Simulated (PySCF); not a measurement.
**How methods differ on the ionisation energy of Db¹⁰³⁺**

Db¹⁰³⁺ 1s2 (1S) → Db¹⁰⁴⁺ 1s1 (2S), as a difference of total energies. Computed with PySCF 2.14 in an even-tempered Gaussian basis (15 s from 440 bohr⁻², ratio 2.2; 7 p from 660 bohr⁻², ratio 2.4; 4 d from 2000 bohr⁻², ratio 2.4; 3 f from 3000 bohr⁻², ratio 2.4; 3 g from 4400 bohr⁻², ratio 2.4), with the spin-free X2C one-electron Hamiltonian (Gaussian nucleus). Correlated levels: nothing frozen; virtual orbitals above 40 to 60 times the deepest correlated orbital energy dropped. The calculations carry no spin-orbit coupling.

```json
{"method": "UHF", "ionisation energy (eV)": "179147.1"}
{"method": "MP2 (all electrons)", "ionisation energy (eV)": "179150.7"}
{"method": "SCS-MP2 (all electrons)", "ionisation energy (eV)": "179151.4"}
{"method": "CCSD (all electrons)", "ionisation energy (eV)": "179150.7"}
```

How much does correlation contribute at MP2 (all electrons)?

179150.7 − (179147.1) = 3.6 eV, measured against UHF.

For this ion Breit and QED terms and the two-electron picture change, all absent here, outweigh the differences among the correlated methods.

With two correlated electrons CCSD is exact in that space.

For comparison: 178505 ± 10 eV (theoretical estimate listed by NIST; NIST Atomic Spectra Database, ionization energies).
